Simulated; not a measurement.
Species: Bh II. Configuration: [Rn] 5f14 6d4 7s1.5 7p0.5 (fractional occupations, a model configuration). Calculated with a radial shooting solver on a logarithmic mesh with Libxc functionals: Dirac Kohn-Sham, LDA (Slater exchange, Perdew-Wang correlation), spin-unpolarised, spherical densities, finite nucleus; open shells fill j = l - 1/2 first; Fermi nuclear charge, rms radius 5.97 fm (estimated from 0.836 A^(1/3) + 0.57 fm).

Normalised radial functions P(r) = r R(r) (large component), r in bohr:

r,7p1/2,7p3/2
0.0004693,0.0052,0.0002
0.0006515,0.0068,0.0003
0.0008972,0.0087,0.0006
0.001245,0.0112,0.0011
0.001715,0.0145,0.0019
0.002381,0.0190,0.0033
0.003279,0.0248,0.0057
0.004552,0.0326,0.0097
0.006319,0.0425,0.0160
0.008701,0.0538,0.0252
0.01208,0.0650,0.0377
0.01663,0.0710,0.0512
0.02309,0.0638,0.0609
0.0318,0.0342,0.0561
0.04415,-0.0217,0.0247
0.06128,-0.0812,-0.0323
0.08439,-0.0905,-0.0794
0.1172,-0.0063,-0.0583
0.1613,0.1110,0.0430
0.224,0.1012,0.1140
0.3084,-0.0800,0.0188
0.4282,-0.1835,-0.1453
0.5944,0.0203,-0.0981
0.8185,0.2727,0.1446
1.136,0.2036,0.2656
1.565,-0.1670,0.0783
2.172,-0.5328,-0.2839
2.991,-0.6287,-0.5402
4.153,-0.4536,-0.5359
5.765,-0.1987,-0.3207
7.939,-0.0498,-0.1144
11.02,-0.0057,-0.0205

7p1/2: eigenvalue -9.382 eV, 5 radial nodes at r = 0.0394, 0.119, 0.272, 0.582, 1.38 bohr, <r> = 3.28 bohr, 90 % of the charge inside 4.80 bohr. 7p3/2 (empty): eigenvalue -6.808 eV, 5 radial nodes at r = 0.0515, 0.143, 0.319, 0.683, 1.69 bohr, <r> = 4.03 bohr, 90 % of the charge inside 5.87 bohr.

Timing: the calculation behind this took 0.28 s on one thread (processor not recorded).
